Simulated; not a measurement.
The nuclear charge of neutral thorium is varied continuously with 90 electrons held in [Rn] 6d2 7s2. Method: scalar-relativistic Kohn-Sham, r2SCAN, spin-polarised, spherical densities, finite nucleus; open shells are filled with parallel spins first (spin-orbit coupling, left out, can overturn this in heavy ions); meta-GGA in the generalised Kohn-Sham scheme; Fermi nuclear charge, rms radius 5.7848 fm; computed with a radial shooting solver on a logarithmic mesh with Libxc functionals. By the Hellmann-Feynman theorem dE/dZ = E(electron-nucleus)/Z, the electronic potential at the nucleus (averaged over a nucleus of fixed radius). The scalar-relativistic energy here is not variational (the density holds large components alone), so the two differ by a part that grows with Z.

[
 {"Z": "89.8", "E (hartree)": "-26287.0224", "E(electron-nucleus)/Z (hartree)": "-737.718", "HOMO": "6d", "e(HOMO) (eV)": "-2.264", "<r> HOMO (bohr)": "3.223"},
 {"Z": "90", "E (hartree)": "-26436.6301", "E(electron-nucleus)/Z (hartree)": "-740.431", "HOMO": "6d", "e(HOMO) (eV)": "-3.568", "<r> HOMO (bohr)": "3.084"},
 {"Z": "90.2", "E (hartree)": "-26586.7971", "E(electron-nucleus)/Z (hartree)": "-743.148", "HOMO": "6d", "e(HOMO) (eV)": "-4.968", "<r> HOMO (bohr)": "2.967"},
 {"Z": "90.4", "E (hartree)": "-26737.5245", "E(electron-nucleus)/Z (hartree)": "-745.869", "HOMO": "7s", "e(HOMO) (eV)": "-6.346", "<r> HOMO (bohr)": "4.003"},
 {"Z": "90.6", "E (hartree)": "-26888.8133", "E(electron-nucleus)/Z (hartree)": "-748.596", "HOMO": "7s", "e(HOMO) (eV)": "-7.615", "<r> HOMO (bohr)": "3.880"},
 {"Z": "90.8", "E (hartree)": "-27040.6647", "E(electron-nucleus)/Z (hartree)": "-751.328", "HOMO": "7s", "e(HOMO) (eV)": "-8.943", "<r> HOMO (bohr)": "3.769"},
 {"Z": "91", "E (hartree)": "-27193.0798", "E(electron-nucleus)/Z (hartree)": "-754.065", "HOMO": "7s", "e(HOMO) (eV)": "-10.325", "<r> HOMO (bohr)": "3.668"}
]

The central difference of E at Z = 90 is -749.437 hartree, to compare with the third column; the second derivative is -14 hartree.

Run times: 7 timed runs behind this took 0.31 to 0.36 s of wall time each (median 0.34 s), on one thread (processor not recorded).
